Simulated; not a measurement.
Values are calculated unless marked as measured or tabulated.
All-electron atom: Es86+ in [Ne] 3s2 3p1. Code: a radial shooting solver on a logarithmic mesh with Libxc functionals. Model: scalar-relativistic Kohn-Sham, LB94 model potential, spin-polarised, spherical densities, finite nucleus; open shells are filled with parallel spins first (spin-orbit coupling, left out, can overturn this in heavy ions); Fermi nuclear charge, rms radius 5.85 fm (estimated from 0.836 A^(1/3) + 0.57 fm).

Normalised radial functions P(r) = r R(r), r in bohr:

```
   r/bohr * 3p up (the largest magnitude, 3.11, reaches the edge; | marks zero)
 0.000509                             *
0.0007009                             *
0.0009653                             *
 0.001329                             *
 0.001831                             |*
 0.002521                             |*
 0.003444                             | *
 0.004743                             |  *
 0.006531                             |    *
 0.008995                             |      *
  0.01239                             |         *
  0.01706                             |             *
  0.02349                             |                *
  0.03235                             |               *
  0.04455                             |         *
  0.06135                          *  |
  0.08382          *                  |
   0.1154  *                          |
    0.159       *                     |
   0.2189                   *         |
   0.3015                           * |
   0.4151                             *
```

3p up: eigenvalue -12881.9 eV, 1 radial node at r = 0.0573 bohr, <r> = 0.127 bohr, 90 % of the charge inside 0.188 bohr.

Timing: the calculation behind this took 0.15 s of wall time on one thread (processor not recorded).
